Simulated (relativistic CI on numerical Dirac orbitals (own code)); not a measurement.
Line list: Electric-dipole lines, Rg LXIX

These numbers are calculated, not measured: Dirac-Coulomb-Breit CI, KLI orbitals optimised for each configuration, model QED (radiative potential, 1s self-energy scaled to tabulated hydrogen-like ionisation energies up to Z = 110 and extrapolated), unscaled Slater integrals (own radial code, finite nucleus).

CI space (outside the closed core [Ar] 3d10): 4s2.4p6.4d7, 4s2.4p6.4d6.4f, 4s2.4p5.4d8, 4s2.4p5.4d7.4f, 4s.4p6.4d8, 4s.4p6.4d7.4f, 4s2.4p6.4d6.5s, 4s2.4p6.4d5.4f.5s, 4s2.4p6.4d6.5p, 4s2.4p5.4d7.5s, 4s2.4p6.4d6.5f, 4s2.4p6.4d5.5s.5p, 4p6.4d8.4f, 4s2.4p6.4d6.6s, 4s.4p6.4d7.5s, 4p6.4d9, 4p5.4d10, 4p5.4d9.4f, 4s2.4p6.4d5.5s2, 4s2.4p6.4d4.4f.5s2, 4s2.4p5.4d5.4f.5s2, 4s.4p6.4d5.4f.5s2, 4p6.4d8.5s, 4p5.4d9.5s, 4p5.4d8.4f.5s, 4p6.4d7.5s2, 4p6.4d6.4f.5s2, 4p5.4d8.5s2, 4p5.4d7.4f.5s2. Double excitations out of closed p, d and f shells are left out; levels of such configurations are missing from the list, as are those of other unlisted configurations, and high levels can miss mixing partners.

```
λ vac (Å)                    Lower                          Upper   A (s⁻¹)        gf  Branching (%)
   20.998   4s2.4p6.4d7 4F_9/2 [1]   4s2.4p6.4d6.4f 2F°_7/2 [153]  3.85e+12  2.04e+00           34.2
   21.053   4s2.4p6.4d7 4F_9/2 [1]   4s2.4p6.4d6.4f 2F°_7/2 [151]  1.62e+12  8.63e-01           48.5
   21.194   4s2.4p6.4d7 4F_9/2 [1]   4s2.4p6.4d6.4f 2F°_7/2 [141]  2.30e+12  1.24e+00           67.8
   21.227   4s2.4p6.4d7 4F_7/2 [4]   4s2.4p6.4d6.4f 4F°_5/2 [297]  4.66e+12  1.89e+00           43.7
   21.290   4s2.4p6.4d7 2D_5/2 [3]   4s2.4p6.4d6.4f 2P°_3/2 [166]  1.14e+13  3.11e+00           78.1
   21.330   4s2.4p6.4d7 4F_9/2 [5]   4s2.4p6.4d6.4f 2H°_9/2 [302]  2.50e+12  1.70e+00           21.4
   21.343   4s2.4p6.4d7 4F_9/2 [1]   4s2.4p6.4d6.4f 2F°_7/2 [136]  3.69e+12  2.02e+00           82.9
   21.399   4s2.4p6.4d7 4F_9/2 [1]   4s2.4p6.4d6.4f 4D°_7/2 [134]  3.48e+12  1.91e+00           74.7
   21.407   4s2.4p6.4d7 4P_5/2 [7]   4s2.4p6.4d6.4f 4P°_3/2 [306]  1.20e+13  3.28e+00           94.8
   21.412   4s2.4p6.4d7 4F_7/2 [4]   4s2.4p6.4d6.4f 2G°_7/2 [282]  4.34e+12  2.39e+00           34.1
   21.429   4s2.4p6.4d7 4P_3/2 [6]   4s2.4p6.4d6.4f 2D°_3/2 [303]  6.15e+12  1.69e+00           53.6
   21.437   4s2.4p6.4d7 2D_5/2 [3]   4s2.4p6.4d6.4f 2D°_5/2 [160]  4.86e+12  2.01e+00           81.5
   21.486   4s2.4p6.4d7 2P_3/2 [2]   4s2.4p6.4d6.4f 2S°_1/2 [145]  7.08e+12  9.80e-01           97.9
   21.493   4s2.4p6.4d7 4F_9/2 [1]   4s2.4p6.4d6.4f 2G°_9/2 [131]  1.28e+13  8.87e+00           99.8
   21.506   4s2.4p6.4d7 2P_3/2 [2]   4s2.4p6.4d6.4f 2D°_3/2 [143]  4.33e+12  1.20e+00           81.8
   21.513   4s2.4p6.4d7 2D_5/2 [3]   4s2.4p6.4d6.4f 2D°_5/2 [156]  7.27e+12  3.02e+00           85.9
   21.557   4s2.4p6.4d7 4F_9/2 [5]   4s2.4p6.4d6.4f 2G°_9/2 [285]  2.22e+12  1.55e+00           39.3
   21.562   4s2.4p6.4d7 4P_5/2 [7]   4s2.4p6.4d6.4f 4F°_5/2 [297]  4.14e+12  1.73e+00           38.8
   21.577   4s2.4p6.4d7 4F_9/2 [5]   4s2.4p6.4d6.4f 2G°_7/2 [282]  6.25e+12  3.49e+00           49.0
   21.589   4s2.4p6.4d7 2D_5/2 [3]   4s2.4p6.4d6.4f 2F°_7/2 [153]  7.38e+12  4.13e+00           65.6
   21.633  4s2.4p6.4d7 2F_7/2 [10]   4s2.4p6.4d6.4f 2G°_7/2 [310]  4.16e+12  2.34e+00           37.9
   21.635   4s2.4p6.4d7 4F_7/2 [4]   4s2.4p6.4d6.4f 4D°_5/2 [267]  3.62e+12  1.52e+00           40.5
   21.649   4s2.4p6.4d7 2P_3/2 [2]   4s2.4p6.4d6.4f 2D°_5/2 [139]  9.02e+12  3.80e+00           95.1
   21.704  4s2.4p6.4d7 2D_3/2 [12]   4s2.4p6.4d6.4f 2F°_5/2 [328]  1.09e+13  4.62e+00           88.5
   21.711  4s2.4p6.4d7 2F_5/2 [11]   4s2.4p6.4d6.4f 2G°_7/2 [310]  5.55e+12  3.14e+00           50.5
   21.762   4s2.4p6.4d7 4F_9/2 [1]  4s2.4p6.4d6.4f 4G°_11/2 [119]  1.02e+13  8.72e+00           99.9
   21.780  4s2.4p6.4d7 2F_7/2 [10]   4s2.4p6.4d6.4f 2H°_9/2 [302]  7.42e+12  5.28e+00           63.6
   21.788  4s2.4p6.4d7 2H_11/2 [9]   4s2.4p6.4d6.4f 2G°_9/2 [285]  2.97e+12  2.11e+00           52.5
   21.807   4s2.4p6.4d7 4F_7/2 [4]   4s2.4p6.4d6.4f 4G°_9/2 [257]  3.24e+12  2.31e+00           74.7
   21.844  4s2.4p6.4d7 2H_11/2 [9]  4s2.4p6.4d6.4f 2H°_11/2 [280]  4.10e+12  3.52e+00           84.8
   21.857   4s2.4p6.4d7 4F_7/2 [4]   4s2.4p6.4d6.4f 2H°_9/2 [251]  2.65e+12  1.89e+00           82.8
   21.865  4s2.4p6.4d7 2H_11/2 [9]  4s2.4p6.4d6.4f 2H°_11/2 [278]  3.82e+12  3.28e+00           77.9
   21.868  4s2.4p6.4d7 2H_11/2 [9]  4s2.4p6.4d6.4f 2I°_13/2 [277]  3.79e+12  3.80e+00          100.0
   21.876   4s2.4p6.4d7 4P_3/2 [6]   4s2.4p6.4d6.4f 2F°_5/2 [269]  5.31e+12  2.29e+00           65.3
   21.889  4s2.4p6.4d7 2H_11/2 [9]  4s2.4p6.4d6.4f 2I°_13/2 [273]  5.84e+12  5.87e+00          100.0
   21.984   4s2.4p6.4d7 4P_5/2 [7]   4s2.4p6.4d6.4f 4D°_5/2 [267]  3.54e+12  1.54e+00           39.6
   21.995   4s2.4p6.4d7 4F_9/2 [5]  4s2.4p6.4d6.4f 4G°_11/2 [253]  5.65e+12  4.92e+00           91.0
   22.060  4s2.4p6.4d7 2G_7/2 [17]   4s2.4p6.4d6.4f 2H°_9/2 [397]  7.31e+12  5.33e+00           80.6
   22.088   4s2.4p6.4d7 4F_9/2 [5]  4s2.4p6.4d6.4f 4G°_11/2 [248]  1.75e+12  1.54e+00           71.8
   22.140  4s2.4p6.4d7 2H_9/2 [15]  4s2.4p6.4d6.4f 2I°_11/2 [388]  7.80e+12  6.88e+00          100.0
   24.784  4s2.4p6.4d7 2H_9/2 [15]      4s2.4p5.4d8 2G°_7/2 [348]  3.41e+12  2.51e+00           98.9
   27.371   4s2.4p6.4d7 4F_9/2 [5]  4s2.4p6.4d6.4f 2H°_11/2 [171]  9.61e+11  1.30e+00           58.8
   27.453   4s2.4p6.4d7 4P_5/2 [7]   4s2.4p6.4d6.4f 4D°_7/2 [176]  2.15e+12  1.94e+00           91.1
   27.798  4s2.4p6.4d7 2H_11/2 [9]  4s2.4p6.4d6.4f 2I°_13/2 [169]  1.56e+12  2.52e+00          100.0
   27.922   4s2.4p6.4d7 4F_9/2 [1]   4s2.4p6.4d6.4f 4G°_11/2 [40]  1.26e+12  1.77e+00          100.0
```

Terms are leading LS components. Brackets give the number of a level in order of energy, since labels repeat. The list gives strong lines, with weight on those to low levels, without lines whose two gauges differ by over a factor of 2.5, among the lowest 400 of 10512 levels, so that lines to higher ones, which can be the strongest, are missing. Levels whose partners in the same complex of configurations lie outside the list can be far off, and so can their lines. Rates are taken at the computed energies, electric ones in the length gauge.

At this charge energies of transitions that change n are usually good to better than 1 %, and those within a shell (Δn = 0) to a few per cent.

LS names give the leading component of a level, which can be under half, so a name can repeat, a term be missing and a line seem to break the LS rules.

Cost: the calculation behind this took 17 s of wall time on one thread of Intel Xeon Platinum 8259CL (Skylake/Cascade Lake). The host was shared, so the time is rough.
